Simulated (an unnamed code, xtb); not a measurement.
# A geometry optimisation of CH6FGeN with r2SCAN-D4/def2-SVP

The starting geometry of this gas-phase singlet was built from a drawn formula by distance geometry and a force field; its bonds are those of `F[CH-][NH2+][GeH3]`.

```yaml
atoms:
  - { symbol: C, position_ang: [-0.6344, 1.5640, 0.0304] }
  - { symbol: F, position_ang: [-0.2298, 2.4344, 1.0322] }
  - { symbol: Ge, position_ang: [0.0148, -0.1732, -1.9491] }
  - { symbol: N, position_ang: [0.5467, 0.7546, -0.4471] }
  - { symbol: H, position_ang: [-1.4251, 0.9161, 0.3816] }
  - { symbol: H, position_ang: [0.8083, 0.1208, 0.2808] }
  - { symbol: H, position_ang: [1.2846, 1.4746, -0.7204] }
  - { symbol: H, position_ang: [1.2287, -1.0070, -2.4592] }
  - { symbol: H, position_ang: [-0.4607, 0.7741, -3.0281] }
  - { symbol: H, position_ang: [-1.1225, -1.0869, -1.5913] }
```

Q: Predict what it relaxes into with r2SCAN-D4/def2-SVP.

A: It rearranges to `N[C@@H](F)[GeH3]`. Contacts that open: Ge3–N4 (1.84 → 2.81 Å). Contacts that close: C1–Ge3 (2.71 → 1.98 Å).

The energy falls by 3.45 eV over 25 steps:

```tsv
step	E − E(last) (eV)
1	3.445
4	2.682
6	2.652
9	1.974
12	0.264
14	0.111
17	0.024
20	0.004
22	0.000
25	0.000
```

Final geometry (Å):

```json
{"atom": "C", "x (Å)": "-0.1890", "y (Å)": "0.6411", "z (Å)": "-0.1498"}
{"atom": "F", "x (Å)": "-1.0692", "y (Å)": "1.7445", "z (Å)": "0.0425"}
{"atom": "Ge", "x (Å)": "-0.5084", "y (Å)": "0.0007", "z (Å)": "-1.9931"}
{"atom": "N", "x (Å)": "1.1647", "y (Å)": "0.9677", "z (Å)": "0.0483"}
{"atom": "H", "x (Å)": "-0.4952", "y (Å)": "-0.1150", "z (Å)": "0.5939"}
{"atom": "H", "x (Å)": "1.3613", "y (Å)": "1.2754", "z (Å)": "1.0008"}
{"atom": "H", "x (Å)": "1.4932", "y (Å)": "1.6827", "z (Å)": "-0.5994"}
{"atom": "H", "x (Å)": "0.1661", "y (Å)": "-1.3594", "z (Å)": "-2.2206"}
{"atom": "H", "x (Å)": "0.1025", "y (Å)": "1.0444", "z (Å)": "-2.9424"}
{"atom": "H", "x (Å)": "-2.0156", "y (Å)": "-0.1109", "z (Å)": "-2.2504"}
```

From the same start GFN2-xTB reaches the same bonding as this run.

No frequencies were run, so the end isn't proven a minimum. Run with the unnamed code, 58 s on 2 threads of Arm Neoverse V2 (shared host).
